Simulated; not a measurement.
Reactions of C2H3BFN, SMILES `FB1C=NC1`.

Computed with an electronic-structure code on PBE0-D4/def2-TZVP structures; ΔE is electronic, products minus reactants. CBS: MP2 limit from def2 TZ/QZ plus the TZ coupled-cluster correction, frozen cores. This one scheme is used for every species, atoms too. Open shells (•) are unrestricted, without spin–orbit coupling. Spin–orbit coupling would lower the free atoms: a little for B, C, F. Close contacts that the SMILES don't draw, and that count in the energies: N···B 2.03 Å in `FB1C=NC1`; N···B 1.89 Å in `B1C=NC1`; N···B 1.93 Å in `BB1C=NC1`.

```tsv
reaction	CCSD(T)/CBS(def2) (kcal/mol)
`FB1C=NC1` + H₂ → `B1C=NC1` + H–F	28.1
`FB1C=NC1` + `BC=C=O` → `BB1C=NC1` + `O=C=CF`	93.3
`FB1C=NC1` → B• + 2 C• + F• + 3 H• + N•	?
`FB1C=NC1` → `F/C=C1/BN1`	41.8
`FB1C=NC1` + BH₃ → `BB1C=NC1` + H–F	33.0
```

Task: Fill in the missing values. (An estimate is asked.)

Result: Computed: `FB1C=NC1` → B• + 2 C• + F• + 3 H• + N•: +816.9 kcal/mol.

Largest T1 diagnostic: 0.017, for `BC=C=O`.

Wall times of runs on species here: PBE0-D4/def2-TZVP vibrational analysis (9 runs), 0.15 s to 3.2 min each. They ran on 2 threads of various Arm Neoverse and Intel Xeon processors (where recorded). Some shared hosts; development build.
